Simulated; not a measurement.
Reactions of BH$_{6}$NSi, SMILES `BN[SiH3]`.

Computed with an electronic-structure code on PBE0-D4/def2-TZVP structures; ΔE is electronic, products minus reactants. CCSD(T)/CBS adds triple-zeta CCSD(T) − MP2 to the extrapolated MP2 energy (def2 sets, frozen cores). This one scheme is used for every species, atoms too. DFT in def2-TZVPP. Open shells (•) are unrestricted, without spin–orbit coupling. Spin–orbit coupling would lower the free atoms: a little for Cl. Bonds to Se are less sure, by a few kJ/mol each and by 10 to 20 or more in all where they break to atoms, as the def2 sets lack core-valence functions. Scalar relativity is left out up to krypton. One conformer a species, not always the lowest.

```tsv
reaction	CCSD(T)/CBS(def2) (kJ/mol)
`BN[SiH3]` + `CC(=N)[SiH3]` → `C/C([SiH3])=N\[SiH3]` + `BN`	14
`BN[SiH3]` + Cl• → `B[N][SiH3]`• + HCl	?
`BN[SiH3]` + `SC1=CC1` → `BC1=C(S)C1` + `N[SiH3]`	?
`BN[SiH3]` + `O[SiH2]F` → `BO[SiH2]F` + `N[SiH3]`	8
`BN[SiH3]` + `CCBO` → `CCBO[SiH3]` + `BN`	-46
`BN[SiH3]` + `N1[SiH2]P1` → `[SiH3]N1[SiH2]P1` + `BN`	-36
`BN[SiH3]` → H• + `B[N][SiH3]`•	?
`BN[SiH3]` + `O=C[SeH]` → `B[Se]C=O` + `N[SiH3]`	45
`BN[SiH3]` + `[CH3]`• → `B[N][SiH3]`• + CH₄	1
`BN[SiH3]` + `BC[SiH3]` → `BC(B)[SiH3]` + `N[SiH3]`	106
```

Problem. Fill in the missing values. (An estimate is asked.)

Solution. The calculation gave: `BN[SiH3]` + Cl• → `B[N][SiH3]`• + HCl: +22.9 kJ/mol; `BN[SiH3]` + `SC1=CC1` → `BC1=C(S)C1` + `N[SiH3]`: +83.9 kJ/mol; `BN[SiH3]` → H• + `B[N][SiH3]`•: +473.5 kJ/mol.

Largest T1 diagnostic: 0.026, for `B[N][SiH3]`•, so its coupled-cluster energy is less sure.

Wall times of runs on species here (2 to 14 atoms): PBE0-D4/def2-TZVPP single point (21 runs), 0.2 to 5.5 s each; PBE0-D4/def2-TZVP relaxation (21 runs), 0.65 to 74 s each; CCSD(T)/def2-TZVPP single point (21 runs), 0.25 s to 9.6 min each; PBE0-D4/def2-TZVP vibrational analysis (20 runs), 1.5 s to 4 min each. They ran on 2 to 4 threads of various AMD EPYC, Arm Neoverse and Intel Xeon processors (where recorded). Some hosts were shared with other jobs. The program was a development build.
